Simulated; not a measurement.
# Ligand exchange: C3H7I + I2 → C3H6I2 + HI

Species: C3H7I (1-iodopropane) `CCCI`, singlet; I2 (iodine), singlet; C3H6I2 (1,2-diiodopropane) `CC(I)CI`, singlet; HI (hydrogen iodide), singlet. The partners trade H for I: C–H and I–I bonds give way to C–I and I–H.

Shapes, held fixed at every level: PBE0-D4/def2-TZVP. Flexible molecules stand in one conformer, not always the lowest. Programs: an electronic-structure code. Electronic energies: no zero-point or thermal term.

```json
{"level": "PBE-D4/def2-TZVPP", "kind": "GGA", "ΔE (kJ/mol)": "+37.4", "less CCSD(T)/def2-TZVPP": "+17.9"}
{"level": "B3LYP-D4/def2-TZVPP", "kind": "global hybrid", "ΔE (kJ/mol)": "+41.6", "less CCSD(T)/def2-TZVPP": "+22.1"}
{"level": "PBE0-D4/def2-TZVPP", "kind": "global hybrid", "ΔE (kJ/mol)": "+39.1", "less CCSD(T)/def2-TZVPP": "+19.6"}
{"level": "wB97M-V/def2-TZVPP", "kind": "range-separated hybrid", "ΔE (kJ/mol)": "+37.5", "less CCSD(T)/def2-TZVPP": "+18.0"}
{"level": "B2PLYP/def2-TZVPP", "kind": "double hybrid", "ΔE (kJ/mol)": "+36.9", "less CCSD(T)/def2-TZVPP": "+17.4"}
{"level": "MP2/def2-TZVPP", "kind": "perturbation theory", "ΔE (kJ/mol)": "+11.9", "less CCSD(T)/def2-TZVPP": "-7.6"}
{"level": "CCSD/def2-TZVPP", "kind": "coupled cluster or CI", "ΔE (kJ/mol)": "+24.8", "less CCSD(T)/def2-TZVPP": "+5.3"}
{"level": "CCSD(T)/def2-TZVPP", "kind": "coupled cluster or CI", "ΔE (kJ/mol)": "+19.5", "less CCSD(T)/def2-TZVPP": "0.0"}
```

The highest level, CCSD(T)/def2-TZVPP, gives ΔE = +19.5 kJ/mol; the levels span +11.9 to +41.6. The column of differences is taken from that level and isn't an error. No measured value is set beside it here. For atoms past krypton def2 sets carry core potentials with scalar relativity. Outer-core shells of I are correlated, in sets that cover them unevenly.

Run times: 28 timed runs behind this (inputs of 2 to 11 atoms) took 0.35 s to 3 min of wall time each (median 2.9 s), on 1 to 4 threads of various AMD EPYC and Arm Neoverse processors (where recorded), plus one NVIDIA H100 GPU for 7 of the runs. Some hosts and some GPUs were shared, and the program was a development build.
